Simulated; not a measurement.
Values are calculated unless marked as measured or tabulated.
Hf2+, configuration [Kr] 4d10 4f14 5s1.5 5p6 5d2 6d0.5 (fractional occupations, a model configuration).

Code: a radial shooting solver on a logarithmic mesh with Libxc functionals. Model: Dirac Kohn-Sham, OLYP, spin-unpolarised, spherical densities, point nucleus; open shells fill j = l - 1/2 first.

Energy parts (hartree):
part                       energy
total                 -15100.9627
kinetic                16894.6679
electron-nucleus      -37559.6739
Hartree                 5878.8531
exchange-correlation    -314.8099

Orbitals (lengths in bohr, moments of r in powers of bohr; <r^-3> diverges for s and p1/2):
orbital  occ.  eigenvalue (hartree)   <r^-3>      <r>      <r^2>
1s1/2       2             -2396.659        -  0.01899  0.0004950
2s1/2       2             -410.4538        -  0.07976   0.007580
2p1/2       2             -392.0416        -  0.06612   0.005432
2p3/2       4             -348.2470    14850  0.07384   0.006637
3s1/2       2             -94.12036        -   0.2081    0.04966
3p1/2       2             -85.96651        -   0.1980    0.04569
3p3/2       4             -76.57581     3321   0.2124    0.05235
3d3/2       4             -62.80410    572.2   0.1862    0.04075
3d5/2       6             -60.75311    491.2   0.1907    0.04258
4s1/2       2             -19.55938        -   0.4680     0.2476
4p1/2       2             -16.21942        -   0.4744     0.2565
4p3/2       4             -14.06823    760.6   0.5073     0.2930
4d3/2       4              -8.58402    113.8   0.5280     0.3237
4d5/2       6              -8.18945    95.67   0.5395     0.3378
5s1/2     1.5              -3.18930        -    1.128      1.431
5p1/2       2              -2.23400        -    1.249      1.768
5p3/2       4              -1.93826    102.8    1.350      2.066
4f5/2       6              -1.41059    16.18   0.6628     0.5632
4f7/2       8              -1.34562    15.41   0.6745     0.5850
5d3/2       2              -0.73662    7.405    1.959      4.500
5d5/2       0              -0.71170    6.093    2.014      4.759
6s1/2       0              -0.70548        -    2.931      9.614
6p1/2       0              -0.51834        -    3.492      13.67
6p3/2       0              -0.48405    12.23    3.715      15.44
6d3/2     0.5              -0.27072    1.094    5.581      35.17
6d5/2       0              -0.26694   0.9430    5.666      36.26
5f5/2       0              -0.19698  0.05485    6.247      44.29
5f7/2       0              -0.19678  0.05618    6.259      44.45

The highest occupied level is 6d3/2 at -7.367 eV. The configuration is held as typed, so some empty levels lie below it. The density falls to 0.001 e/bohr^3 at r = 3.78 bohr. Summed over all electrons, <r^2> = 54.96 bohr^2, which gives a Langevin (diamagnetic) susceptibility term of -43.5 x 10^-6 cm^3/mol.

The run behind this took 0.27 s on one thread (processor not recorded).
